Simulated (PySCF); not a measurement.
## Where the electron goes

Species: C₆H₁₂Si.
Structure used (GFN2-xTB), in Å, numbered top down from 1:
```
atom  x, y, z in Å
C1     3.947   -0.189    1.201
C2     2.856    0.242    0.963
C3     1.524    0.716    0.647
C4     0.746   -0.320   -0.171
Si5   -1.008    0.268   -0.643
C6    -1.816   -1.046   -1.753
C7    -2.062    0.519    0.922
H8     4.907   -0.551    1.417
H9     0.995    0.929    1.580
H10    1.605    1.650    0.085
H11    0.696   -1.248    0.402
H12    1.316   -0.549   -1.073
H13   -0.904    1.548   -1.372
H14   -1.899   -2.002   -1.244
H15   -2.816   -0.746   -2.049
H16   -1.240   -1.208   -2.659
H17   -2.128   -0.393    1.510
H18   -3.075    0.814    0.665
H19   -1.652    1.293    1.564
```

Computed, not measured: TDDFT CAM-B3LYP/def2-SVPD, vertical, gas phase, core orbitals frozen in the response in PySCF.

Frontier orbitals with the atoms that hold most of them (Löwdin shares over 4%, at most four atoms; ? is withheld):

```csv
orbital,ε (eV),atoms
LUMO+2,1.72,"C7 17%, Si5 9%, C1 8%, H12 7%"
LUMO+1,1.58,"C6 16%, C1 10%, C3 8%, C2 8%"
LUMO,?,?
HOMO,-8.93,"C1 36%, C2 33%, C4 11%, C3 5%"
HOMO-1,-9.08,?
HOMO-2,-10.02,"C4 23%, C7 23%, Si5 18%, C3 6%"
HOMO-3,-10.13,"C6 29%, Si5 20%, C7 12%, C4 8%"
```

Problem. Which atoms hold the HOMO-1, and with what shares?

Solution. C1 (bonded to C and H) 41%; C2 (bonded to 2 C) 39%; C3 (bonded to 2 C and 2 H) 9%; H8 (bonded to C) 4%. By element: carbon 89% or more, hydrogen 4% or more.

Problem. Give the leading atoms of the LUMO.

Solution. Si5 (bonded to 3 C and H) 19%; C7 (bonded to Si and 3 H) 11%; C6 (bonded to Si and 3 H) 8%; C3 (bonded to 2 C and 2 H) 6%. By element: carbon 26% or more, silicon 19%.

Problem. What is the LUMO energy, and the HOMO–LUMO gap?

Solution. ε(LUMO) = 1.19 eV; the gap is 10.12 eV (0.3721 hartree).

Problem. The HOMO–LUMO gap is 10.12 eV. Where does the response calculation put the lowest singlet, and from which orbitals?

Solution. S1 is at 6.68 eV (f = 0.0000), 3.45 eV below the gap, made of HOMO→LUMO+5 (34%), HOMO-1→LUMO+6 (17%), HOMO-1→LUMO+4 (17%). Without the coupling terms of the response equations the lowest excitation would equal the gap.

Next come S2 at 6.92 eV (f 0.0076), HOMO-1→LUMO+5 (35%), HOMO→LUMO+4 (17%), HOMO→LUMO+6 (16%); S3 at 6.93 eV (f 0.0006), HOMO→LUMO+5 (33%), HOMO-1→LUMO+4 (18%), HOMO-1→LUMO+6 (18%); S4 at 7.40 eV (f 0.044), HOMO→LUMO (42%), HOMO→LUMO+1 (32%), HOMO→LUMO+2 (11%); S5 at 7.49 eV (f 0.032), HOMO-1→LUMO+1 (38%), HOMO-1→LUMO (36%), HOMO-1→LUMO+2 (10%).

Löwdin shares depend on the basis, the more so with diffuse functions.

One conformer stands for the species.

Timing: the TDDFT CAM-B3LYP/def2-SVPD run behind this (19 atoms in its input) needed 1.7 min (wall time) on one thread (processor not recorded).
